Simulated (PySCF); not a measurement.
A GIAO shielding run with PySCF 2.14 (density fitting, non-relativistic, gas phase) on SMILES COC1=CC[P@@](C)(=S)C1, C6H11OPS:

```
$ OMP_NUM_THREADS=1 python probes_run.py task.json out

{"job": {"kind": "nmr", "xc": "PBE0", "basis": "pcSseg-1"}, "charge": 0, "multiplicity": 1}
C      3.002806     1.433320    -0.323400
O      1.933584     1.143759     0.538052
C      1.012974     0.271459     0.107508
C      0.964768    -0.373085    -1.077965
C     -0.196506    -1.305512    -1.267057
P     -1.398857    -0.782451     0.035477
C     -2.255954     0.644149    -0.704224
S     -2.570674    -2.113179     0.829325
C     -0.090665    -0.006615     1.083951
H      3.649584     2.148830     0.198937
H      3.582372     0.525075    -0.563348
H      2.646345     1.884245    -1.266172
H      1.720308    -0.254988    -1.856324
H      0.051055    -2.365430    -1.083863
H     -0.661665    -1.247451    -2.264144
H     -2.843243     1.141366     0.080193
H     -2.947348     0.270298    -1.472059
H     -1.537714     1.348906    -1.148206
H     -0.442781     0.904197     1.590879
H      0.212016    -0.730842     1.857766
```

Hardware: 1 thread of an Arm Neoverse N1, shared host. The job also computes population analyses, field gradients, ring-centre shieldings.

(1) How large is the calculation?

(2) How long does it take?

(3) And these other runs on the same molecule and hardware: GIAO shielding at PBE/pcSseg-1?

## Answers

(1) 86 electrons, 222 basis functions and 1195 auxiliary functions.

(2) 76 s of wall time, with 14 SCF cycles and 4 response iterations. Times on a shared host scatter by some tens of per cent.

(3) PBE/pcSseg-1: 222 functions, 97 s.
